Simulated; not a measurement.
The numbers below are computed, except where a source is named.
Rn2+, configuration [Xe] 4f14 5d9.5 6s2 6p4 7p0.5 (fractional occupations, a model configuration). Level of theory: scalar-relativistic Kohn-Sham, Wu-Cohen GGA, spin-unpolarised, spherical densities, finite nucleus; Fermi nuclear charge, rms radius 5.6915 fm (a radial shooting solver on a logarithmic mesh with Libxc functionals).

X-ray form factor f0, the Fourier transform of the density (f0(0) = 84):

sin(theta)/lambda (1/angstrom)  f0 (electrons)
0.05                                    82.822
0.1                                     79.936
0.15                                    76.231
0.2                                     72.187
0.25                                    68.152
0.3                                     64.343
0.4                                     57.571
0.5                                     51.725
0.6                                     46.643
0.8                                     38.500
1                                       32.326
1.25                                    26.264
1.5                                     21.626
2                                       16.061

Timing: the run behind this needed 0.19 s of wall time on one thread (processor not recorded).
